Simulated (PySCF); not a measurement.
germylsulfanylgermane (Ge₂H₆S), SMILES [GeH3][S][GeH3]. Atoms are numbered in the order given.

```xyz
9

Ge     1.7123     0.0000    -0.2498
S      0.0000     0.0000     1.2077
Ge    -1.7123     0.0000    -0.2498
H      2.9878     0.0000     0.6098
H      1.6552    -1.2592    -1.1394
H      1.6552     1.2592    -1.1394
H     -1.6552     1.2592    -1.1394
H     -2.9878     0.0000     0.6098
H     -1.6552    -1.2592    -1.1394
```

The structure is a stationary point at B3LYP-D3(BJ)/def2-SVP.

The numbers are results of PBE/def2-TZVP (PySCF), not measurements.

Atomic charges (e):

| atom | IAO | meta-Löwdin |
|---|---|---|
| Ge1 | ___ | 0.29 |
| S2 | ___ | -0.35 |
| Ge3 | ___ | 0.29 |
| H4 | ___ | -0.03 |
| H5 | ___ | -0.04 |
| H6 | ___ | -0.04 |
| H7 | ___ | -0.04 |
| H8 | ___ | -0.03 |
| H9 | ___ | -0.04 |

Problem. Complete the blanks. (An estimate is asked for; the answer gives what the named calculation found.)

Solution. 
- Ge1, IAO: 0.38
- S2, IAO: -0.36
- Ge3, IAO: 0.38
- H4, IAO: -0.05
- H5, IAO: -0.07
- H6, IAO: -0.07
- H7, IAO: -0.07
- H8, IAO: -0.05
- H9, IAO: -0.07
